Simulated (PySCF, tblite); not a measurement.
Isomers of CH12OSi5. Computed with GFN2-xTB (tblite): harmonic, unscaled wavenumbers at the GFN2-xTB geometry, gas phase. The method is semi-empirical: single wavenumbers can be off by several per cent or more. Modes of hydrogen on silicon can be 10 to 20 % off. One conformer each.

Electronic energies: PBE0/pcSseg-1 single points on the GFN2-xTB geometries (PySCF, gas phase).

```tsv
SMILES	electronic energy, lowest = 0 (kJ/mol)
C[Si@H]1[SiH2]O[SiH2][SiH2][SiH2]1	0.0
[SiH3]O[Si@@H]1[SiH2]C[SiH2][SiH2]1	26.8
C[Si@@H]1[SiH2][SiH2][Si@H](O)[SiH2]1	62.8
[SiH3]OC[SiH]1[SiH2][SiH2][SiH2]1	211.7
```

Question: How do GFN2-xTB zero-point energies change the relative energies?

Answer: 
```csv
SMILES,ZPE (kJ/mol),of it from modes above 1550 cm⁻¹,electronic (kJ/mol),"with ZPE, lowest = 0 (kJ/mol)",lowest mode (cm⁻¹),rings
C[Si@H]1[SiH2]O[SiH2][SiH2][SiH2]1,301.1,170.3,0.0,0.0,18i,1
[SiH3]O[Si@@H]1[SiH2]C[SiH2][SiH2]1,294.5,166.5,26.8,20.2,16i,1
C[Si@@H]1[SiH2][SiH2][Si@H](O)[SiH2]1,304.6,179.0,62.8,66.3,26,1
[SiH3]OC[SiH]1[SiH2][SiH2][SiH2]1,292.7,165.4,211.7,203.4,31,1
```

The zero-point energies span 11.9 kJ/mol, from `[SiH3]OC[SiH]1[SiH2][SiH2][SiH2]1` to `C[Si@@H]1[SiH2][SiH2][Si@H](O)[SiH2]1`. Slightly imaginary modes are left out of the zero-point energy: `C[Si@H]1[SiH2]O[SiH2][SiH2][SiH2]1` 18.4i cm⁻¹ and `[SiH3]O[Si@@H]1[SiH2]C[SiH2][SiH2]1` 15.9i cm⁻¹. The order is unchanged.

Question: And how do the electronic energies of GFN2-xTB itself compare?

Answer: `C[Si@H]1[SiH2]O[SiH2][SiH2][SiH2]1` 9.3; `[SiH3]O[Si@@H]1[SiH2]C[SiH2][SiH2]1` 0.0; `C[Si@@H]1[SiH2][SiH2][Si@H](O)[SiH2]1` 237.0; `[SiH3]OC[SiH]1[SiH2][SiH2][SiH2]1` 223.3 kJ/mol, lowest = 0. Against the energies above, taken from the same isomer `C[Si@H]1[SiH2]O[SiH2][SiH2][SiH2]1`, the largest difference is 164.9 kJ/mol.

Wall times with 19 atoms in the input: PBE0/pcSseg-1 NMR shielding in PySCF (4 runs), 45 to 47 s each. They ran on one thread of Arm Neoverse V1. The times give a sense of scale. The hosts were shared with other jobs.
